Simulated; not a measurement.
Consider the substitution at a C–Se bond: `[SiH3]C[Se][SiH3]` + `CBN` → `CBNC[SiH3]` + `[SiH3][SeH]`.

Isolated molecules relaxed with PBE0-D4/def2-TZVP; ΔE leaves out vibrations. CCSD(T)/CBS is the MP2 limit (def2-TZVPP, def2-QZVPP) plus CCSD(T) − MP2 in def2-TZVPP, frozen cores. For Se outer-core shells are correlated without core-valence functions, which leaves a few kJ/mol of doubt a bond. Scalar relativity is left out up to krypton. One conformer a species, not always the lowest.

```
            species  CCSD/def2-TZVPP energy (Eh)
`[SiH3]C[Se][SiH3]`                  -3021.05260
              `CBN`                   -121.12867
       `CBNC[SiH3]`                   -450.59234
      `[SiH3][SeH]`                  -2691.57573
```

Q: Work out ΔE.

A: ΔE = (-450.59234) + (-2691.57573) − (-3021.05260) − (-121.12867) = 0.01320 Eh = +0.36 eV. CCSD(T)/CBS gives +0.40 eV.

Largest T1 diagnostic among the species: 0.012.

In def2-TZVPP, CCSD(T) changes the Hartree–Fock value by +0.09 eV (the triples alone add +0.02 eV) and MP2 changes it by +0.16 eV. The D4 term adds +0.07 eV with B3LYP and +0.03 eV with PBE0; it sums over pairs of atoms, weighted by their polarisabilities, and B3LYP, whose exchange is more repulsive, gets the larger term.

B3LYP here is the variant with VWN-RPA as its local correlation; programs differ in this.

Wall times of runs on species here (6 to 15 atoms): PBE0-D4/def2-TZVPP single point (4 runs), 1.4 to 4.4 s each; CCSD(T)/def2-TZVPP single point (4 runs), 10 s to 3.5 min each. They ran on 2 to 4 threads of AMD EPYC 7B13 or Intel Xeon 6975P-C (where recorded). Some hosts were shared, so the times are rough. The program was a development build.
